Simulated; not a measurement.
Program: an electronic-structure code.

input.yaml

```yaml
crystal:
  periodic: [false, false, false]
  atoms:
    - { symbol: F, position_ang: [1.261219, 1.006566, 1.983796] }
    - { symbol: C, position_ang: [0.187108, 0.554109, 1.204857] }
    - { symbol: Si, position_ang: [0.195747, -1.238818, 0.509163] }
    - { symbol: C, position_ang: [-0.408895, -0.558763, -1.139925] }
    - { symbol: Si, position_ang: [-0.035371, 1.203972, -0.591492] }
    - { symbol: H, position_ang: [-0.758489, 0.71798, 1.767613] }
    - { symbol: H, position_ang: [1.527693, -1.793551, 0.420198] }
    - { symbol: H, position_ang: [-0.670901, -2.191822, 1.169299] }
    - { symbol: H, position_ang: [0.138794, -0.903025, -2.019091] }
    - { symbol: H, position_ang: [-1.472243, -0.737532, -1.313196] }
    - { symbol: H, position_ang: [1.196667, 1.706463, -1.156649] }
    - { symbol: H, position_ang: [-1.084331, 2.179221, -0.800372] }
basis:
  gaussian: { orbitals: STO-3G }
hamiltonian:
  xc: pbe0
md:
  timestep: -0.5
  n_steps: 25
  ensemble: nvt_langevin
  temperature: 500.0
  initial_velocities: maxwell_boltzmann
  seed: 728938
  friction: 0.001
scf:
  lower_state_search: "off"
```

Command:

```bash
$ dft run input.yaml --threads 1 --pin off --max-ram 2048MiB --backend cpu --events-out ev --progress --plain --runs-dir out
```

What happens when this is run?

The program refused the input.

```
Error: invalid value for `md.timestep`: must be finite and > 0; got -0.5 fs
```

Time and hardware: the PBE0/STO-3G dynamics run behind this (12 atoms in its input) lasted 0.02 s of wall time on one thread of Intel Xeon Platinum 8488C (Sapphire Rapids). The host was shared with other jobs. The program was a development build.
